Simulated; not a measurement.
Reactions of `[SiH3]C1[SiH2]N[SiH2]1`.

Calculated with an electronic-structure code (gas phase, PBE0-D4/def2-TZVP geometries, no zero-point term in ΔE). CBS: MP2 limit from def2 TZ/QZ plus the TZ coupled-cluster correction, frozen cores. This one scheme is used for every species. DFT in def2-TZVPP. def2 core potentials past Kr. For I outer-core shells are correlated without core-valence functions, which leaves a few kJ/mol of doubt a bond. One conformer a species, not always the lowest.

```
                                                                                    reaction  CCSD(T)/CBS(def2) (kJ/mol)
`[SiH3]C1[SiH2]N[SiH2]1` + `O=C[SiH2][SiH3]` → `O=C[SiH]([SiH3])[SiH3]` + `C1[SiH2]N[SiH2]1`                           ?
                             `[SiH3]C1[SiH2]N[SiH2]1` + NH₃ → `N[SiH3]` + `C1[SiH2]N[SiH2]1`                           ?
 `[SiH3]C1[SiH2]N[SiH2]1` + `O[CH2][AlH][Cl]` → `[SiH3]O[CH2][AlH][Cl]` + `C1[SiH2]N[SiH2]1`                         -77
   `[SiH3]C1[SiH2]N[SiH2]1` + `O[SiH2][SiH2]O` → `O[SiH2][SiH2]O[SiH3]` + `C1[SiH2]N[SiH2]1`                         -83
                 `[SiH3]C1[SiH2]N[SiH2]1` + `CCB(O)O` → `CCB(O)O[SiH3]` + `C1[SiH2]N[SiH2]1`                         -68
                              `[SiH3]C1[SiH2]N[SiH2]1` + HI → `[SiH3]I` + `C1[SiH2]N[SiH2]1`                         -66
```

Q: Fill in the missing values. (Estimate.)

A: The calculation gave: `[SiH3]C1[SiH2]N[SiH2]1` + `O=C[SiH2][SiH3]` → `O=C[SiH]([SiH3])[SiH3]` + `C1[SiH2]N[SiH2]1`: +7.8 kJ/mol; `[SiH3]C1[SiH2]N[SiH2]1` + NH₃ → `N[SiH3]` + `C1[SiH2]N[SiH2]1`: -20.9 kJ/mol.

Largest T1 diagnostic: 0.016, for `O=C[SiH]([SiH3])[SiH3]`.

Wall times of runs on species here (2 to 15 atoms): PBE0-D4/def2-TZVPP single point (14 runs), 0.35 to 22 s each on 2 to 4 threads, plus one NVIDIA H100 GPU for one of the runs; PBE0-D4/def2-TZVP vibrational analysis (10 runs), 3.6 s to 4.5 min each on 2 to 4 threads. They ran on various AMD EPYC, Arm Neoverse and Intel Xeon processors (where recorded). Some hosts and some GPUs were shared, so the times are rough. The program was a development build.
